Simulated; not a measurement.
`N=C(Br)C=O` + `C=COB(O)Cl` → `O[B-]1(Cl)OC=CC=[O+]1` + `N=CBr`  (formal exchange of groups at a C–C bond)

Gas-phase electronic energies from the program, PBE0-D4/def2-TZVP geometries. CBS: MP2 limit from def2 TZ/QZ plus the TZ coupled-cluster correction, frozen cores. For Br outer-core shells are correlated without core-valence functions, which leaves a few kJ/mol of doubt a bond. Scalar relativity is left out up to krypton. One conformer a species, not always the lowest.

`N=C(Br)C=O`:

Z-matrix (Å, degrees):
```
C
Br 1 1.906
C 1 1.507 2 115.2
N 1 1.250 2 126.4 3 180.0
O 3 1.192 1 124.6 2 -0.0
H 3 1.106 1 111.5 2 180.0
H 4 1.018 1 114.2 2 0.0
```

`C=COB(O)Cl`:

```xyz
10

C     1.422   -1.594    0.041
C     0.383   -0.794   -0.125
O     0.390    0.482    0.366
B    -0.655    1.325    0.206
O    -1.775    0.949   -0.455
Cl   -0.501    2.944    0.899
H     2.308   -1.266    0.569
H     1.390   -2.598   -0.357
H    -0.522   -1.086   -0.647
H    -2.441    1.638   -0.498
```

`O[B-]1(Cl)OC=CC=[O+]1`:

Z-matrix (Å, degrees):
```
B
O 1 1.521
Cl 1 1.855 2 106.8
O 1 1.521 2 107.1 3 114.2
O 1 1.383 2 110.0 3 -126.4
C 2 1.270 1 122.0 3 -91.2
C 4 1.271 1 122.0 2 -23.0
H 5 0.957 1 112.6 2 120.3
C 6 1.383 2 123.7 1 -9.3
H 6 1.090 2 115.0 1 173.3
H 7 1.090 4 115.0 1 -173.3
H 9 1.079 6 121.5 2 -179.3
```

`N=CBr`:

```xyz
5

N    -0.491   -0.003    0.877
C     0.112    0.045   -0.211
Br    0.390    1.697   -1.099
H    -0.554   -0.962    1.217
H     0.542   -0.777   -0.785
```

```
         level  ΔE (kJ/mol)
MP2/def2-QZVPP        -47.8
 MP2/CBS(def2)        -48.8
```

(1) What does CCSD(T)/CBS give? (Best estimate.)

Largest T1 diagnostic among the species: 0.017.

Answers

(1) Computed: -43.5 kJ/mol. The listed levels differ from it by -4.3, -5.3 kJ/mol.

In def2-TZVPP, CCSD(T) changes the Hartree–Fock value by −11.8 kJ/mol (the triples alone add −5.0 kJ/mol) and MP2 changes it by −17.0 kJ/mol. From PBE to PBE0 (25 % exact exchange), in def2-TZVPP and without D4, ΔE moves by −3.9 kJ/mol. The D4 term adds −9.1 kJ/mol with B3LYP and −4.8 kJ/mol with PBE0; it sums over pairs of atoms, weighted by their polarisabilities, and B3LYP, whose exchange is more repulsive, gets the larger term.

B3LYP here is the variant with VWN-RPA as its local correlation; programs differ in this.

CCSD(T)/CBS has its own doubt, a few kJ/mol and more with outer-core shells, so smaller differences from it don't rank the levels.

Wall-clock times of runs on species here (5 to 12 atoms): PBE0-D4/def2-TZVPP single point (4 runs), 1.8 to 2.8 s each; MP2/def2-QZVPP single point (4 runs), 8.5 to 20 s each; PBE0-D4/def2-TZVP relaxation (4 runs), 13 to 75 s each; PBE0-D4/def2-TZVP vibrational analysis (3 runs), 40 s to 2.8 min each; CCSD(T)/def2-TZVPP single point (4 runs), 20 s to 5.4 min each. They ran on 2 to 8 threads of AMD EPYC 7B13 or Arm Neoverse V2. The hosts were shared with other jobs. The program was a development build.
